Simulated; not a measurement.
Species: Ds. Configuration: [Rn] 5f14 6d9 7s1 (a chosen configuration; the ground configuration is not known).

All-electron calculation, Dirac Kohn-Sham, B86b exchange with PBE correlation, spin-unpolarised, spherical densities, finite nucleus; open shells fill j = l - 1/2 first; Fermi nuclear charge, rms radius 6.05 fm (estimated from 0.836 A^(1/3) + 0.57 fm). Program: a radial shooting solver on a logarithmic mesh with Libxc functionals.

Energy parts (eV):
part                       energy
total                 -1226266.55
kinetic                1715205.92
electron-nucleus      -3363562.29
Hartree                 440597.88
exchange-correlation    -18508.05

Orbitals (lengths in bohr, moments of r in powers of bohr; <r^-3> diverges for s and p1/2; r(max) is where P^2 peaks):
orbital  occ.  eigenvalue (eV)   <1/r>    r(max)  <r^-3>
1s1/2       2        -182203.7   177.5  0.005544       -
2s1/2       2        -36681.23   47.26   0.03588       -
2p1/2       2        -35723.60   47.81   0.02368       -
2p3/2       4        -25937.80   28.14   0.03533   69090
3s1/2       2        -9768.481   16.64    0.1030       -
3p1/2       2        -9298.279   16.67   0.09383       -
3p3/2       4        -6942.944   11.44    0.1164   18610
3d3/2       4        -6201.090   11.34   0.08816    3368
3d5/2       6        -5789.219   10.53   0.09375    2277
4s1/2       2        -2753.067   7.087    0.2282       -
4p1/2       2        -2523.668   7.011    0.2225       -
4p3/2       4        -1857.942   5.231    0.2640    5408
4d3/2       4        -1499.308   5.062    0.2500   953.8
4d5/2       6        -1389.651   4.774    0.2608   622.0
4f5/2       6        -918.4582   4.557    0.2139   168.1
4f7/2       8        -886.4575   4.449    0.2185   152.8
5s1/2       2        -694.0358   3.264    0.4561       -
5p1/2       2        -592.6125   3.162    0.4608       -
5p3/2       4        -405.3443   2.471    0.5397    1513
5d3/2       4        -257.2060   2.265    0.5597   239.0
5d5/2       6        -230.4025   2.146    0.5824   152.4
6s1/2       2        -116.8738   1.427    0.9143       -
6p1/2       2         -81.6443   1.312    0.9644       -
5f5/2       6         -57.7576   1.751    0.6347   29.21
5f7/2       8         -52.4025   1.704    0.6477   25.99
6p3/2       4         -45.2009   1.008     1.165   270.9
7s1/2       1          -8.0023  0.4813     2.231       -
6d3/2       4          -7.2213  0.7106     1.444   22.89
6d5/2       5          -4.8271  0.6441     1.544   12.83

The highest occupied level is 6d5/2 at -4.827 eV. The density falls to 0.001 e/bohr^3 at r = 4.45 bohr. Summed over all electrons, <r^2> = 80.05 bohr^2, which gives a Langevin (diamagnetic) susceptibility term of -63.4 x 10^-6 cm^3/mol.

Timing: the calculation behind this took 0.28 s on one thread (processor not recorded).
